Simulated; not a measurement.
The numbers below are computed, except where a source is named.
All-electron atom: the dubnium ion Db2+ in [Rn] 5f14 6d1 7s2 (not the ground configuration).

Level of theory: Dirac Kohn-Sham, PBEsol, spin-unpolarised, spherical densities, point nucleus; open shells are shared between the two j in proportion to 2j + 1 (a radial shooting solver on a logarithmic mesh with Libxc functionals).

Energy parts (hartree):
| part | energy |
|---|---|
| total | -39783.0004 |
| kinetic | 53884.8845 |
| electron-nucleus | -107467.6027 |
| Hartree | 14408.3491 |
| exchange-correlation | -608.6313 |

Orbitals (lengths in bohr, moments of r in powers of bohr):
\begin{tabular}{lrrrr}
orbital & occ. & eigenvalue (hartree) & <1/r> & small-component weight \\ \hline
1s1/2 & 2 & -5945.451 & 161.9 & 1.76e-01 \\
2s1/2 & 2 & -1171.981 & 42.30 & 4.28e-02 \\
2p1/2 & 2 & -1133.562 & 42.03 & 4.29e-02 \\
2p3/2 & 4 & -854.6503 & 26.61 & 3.38e-02 \\
3s1/2 & 2 & -308.3070 & 15.01 & 1.49e-02 \\
3p1/2 & 2 & -291.1043 & 14.85 & 1.49e-02 \\
3p3/2 & 4 & -224.6412 & 10.74 & 1.22e-02 \\
3d3/2 & 4 & -199.3893 & 10.65 & 1.21e-02 \\
3d5/2 & 6 & -187.1985 & 9.959 & 1.15e-02 \\
4s1/2 & 2 & -85.01881 & 6.407 & 5.68e-03 \\
4p1/2 & 2 & -77.03460 & 6.273 & 5.57e-03 \\
4p3/2 & 4 & -58.59729 & 4.870 & 4.54e-03 \\
4d3/2 & 4 & -46.56987 & 4.702 & 4.31e-03 \\
4d5/2 & 6 & -43.41506 & 4.458 & 4.09e-03 \\
4f5/2 & 6 & -27.56925 & 4.232 & 3.74e-03 \\
4f7/2 & 8 & -26.66824 & 4.141 & 3.65e-03 \\
5s1/2 & 2 & -20.92109 & 2.930 & 2.05e-03 \\
5p1/2 & 2 & -17.54589 & 2.808 & 1.94e-03 \\
5p3/2 & 4 & -12.55170 & 2.264 & 1.53e-03 \\
5d3/2 & 4 & -7.75924 & 2.049 & 1.30e-03 \\
5d5/2 & 6 & -7.03488 & 1.947 & 1.21e-03 \\
6s1/2 & 2 & -3.79193 & 1.237 & 5.28e-04 \\
6p1/2 & 2 & -2.72460 & 1.113 & 4.37e-04 \\
6p3/2 & 4 & -1.87378 & 0.8817 & 2.96e-04 \\
5f5/2 & 6 & -1.62585 & 1.487 & 7.48e-04 \\
5f7/2 & 8 & -1.50298 & 1.444 & 7.12e-04 \\
7s1/2 & 2 & -0.79319 & 0.4679 & 8.80e-05 \\
6d3/2 & 0.4 & -0.76504 & 0.6196 & 1.44e-04 \\
6d5/2 & 0.6 & -0.70695 & 0.5819 & 1.27e-04 \\
\end{tabular}

The highest occupied level is 6d5/2 at -19.237 eV. Summed over all electrons, <r^2> = 62.27 bohr^2, which gives a Langevin (diamagnetic) susceptibility term of -49.3 x 10^-6 cm^3/mol.

The calculation behind this needed 0.21 s (wall time) on one thread (processor not recorded).
